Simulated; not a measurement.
Species: U IV. Configuration: [Rn] 5f2.5 7s0.5 (fractional occupations, a model configuration).

All-electron calculation, scalar-relativistic Kohn-Sham, BLYP, spin-polarised, spherical densities, finite nucleus; open shells are filled with parallel spins first (spin-orbit coupling, left out, can overturn this in heavy ions); Fermi nuclear charge, rms radius 5.8571 fm. Program: a radial shooting solver on a logarithmic mesh with Libxc functionals.

Energy parts (hartree):
| part | energy |
|---|---|
| total | -27961.2485 |
| kinetic | 32838.0554 |
| electron-nucleus | -70651.2802 |
| Hartree | 10324.0665 |
| exchange-correlation | -472.0902 |

Orbitals (lengths in bohr, moments of r in powers of bohr; <r^-3> diverges for s and p1/2):
| orbital | occ. | eigenvalue (hartree) | <r^-3> | <r> | <r^2> |
|---|---|---|---|---|---|
| 1s up | 1 | -4261.271 | - | 0.01366 | 0.0002620 |
| 1s down | 1 | -4261.271 | - | 0.01366 | 0.0002620 |
| 2s up | 1 | -797.6479 | - | 0.05733 | 0.003913 |
| 2s down | 1 | -797.6476 | - | 0.05733 | 0.003913 |
| 2p up | 3 | -663.3913 | 47500 | 0.05340 | 0.003496 |
| 2p down | 3 | -663.3910 | 47500 | 0.05340 | 0.003496 |
| 3s up | 1 | -202.1206 | - | 0.1479 | 0.02506 |
| 3s down | 1 | -202.1119 | - | 0.1479 | 0.02506 |
| 3p up | 3 | -164.8266 | 11520 | 0.1521 | 0.02685 |
| 3p down | 3 | -164.8176 | 11520 | 0.1521 | 0.02685 |
| 3d up | 5 | -132.3354 | 1281 | 0.1383 | 0.02236 |
| 3d down | 5 | -132.3285 | 1281 | 0.1383 | 0.02236 |
| 4s up | 1 | -52.20457 | - | 0.3203 | 0.1157 |
| 4s down | 1 | -52.19863 | - | 0.3203 | 0.1157 |
| 4p up | 3 | -40.01348 | 3028 | 0.3450 | 0.1351 |
| 4p down | 3 | -40.00846 | 3028 | 0.3450 | 0.1351 |
| 4d up | 5 | -27.70346 | 306.7 | 0.3580 | 0.1475 |
| 4d down | 5 | -27.69800 | 306.7 | 0.3580 | 0.1474 |
| 4f up | 7 | -14.65581 | 68.46 | 0.3546 | 0.1473 |
| 4f down | 7 | -14.64728 | 68.46 | 0.3546 | 0.1472 |
| 5s up | 1 | -12.34771 | - | 0.6674 | 0.4977 |
| 5s down | 1 | -12.31838 | - | 0.6666 | 0.4965 |
| 5p up | 3 | -8.57962 | 714.9 | 0.7514 | 0.6333 |
| 5p down | 3 | -8.54041 | 718.2 | 0.7502 | 0.6314 |
| 5d up | 5 | -4.60212 | 58.90 | 0.8825 | 0.8839 |
| 5d down | 5 | -4.55232 | 59.28 | 0.8809 | 0.8811 |
| 5f up | 2.5 | -1.05624 | 5.973 | 1.372 | 2.266 |
| 5f down | 0 | -1.00310 | 5.917 | 1.387 | 2.324 |
| 6s up | 1 | -2.69325 | - | 1.454 | 2.356 |
| 6s down | 1 | -2.63997 | - | 1.459 | 2.373 |
| 6p up | 3 | -1.75818 | 123.8 | 1.761 | 3.472 |
| 6p down | 3 | -1.71498 | 121.2 | 1.772 | 3.514 |
| 7s up | 0.5 | -0.85073 | - | 3.227 | 11.53 |
| 7s down | 0 | -0.83130 | - | 3.262 | 11.78 |

The highest occupied level is 7s up at -23.150 eV. The configuration is held as typed, so some empty levels lie below it. The spin density at the nucleus is 131.5 e/bohr^3 (1s 0.4, 2s -0.5, 3s -5.1, 4s 5.0, 5s -23.4, 6s 15.6, 7s 139.4). The density falls to 0.001 e/bohr^3 at r = 3.94 bohr. Spin moment in Bohr magnetons: 3. The electron density at the nucleus is 6.769e+06 e/bohr^3 (large components only). Summed over all electrons, <r^2> = 55.77 bohr^2, which gives a Langevin (diamagnetic) susceptibility term of -44.2 x 10^-6 cm^3/mol.

Time and hardware: the run behind this needed 0.36 s of wall time on one thread (processor not recorded).
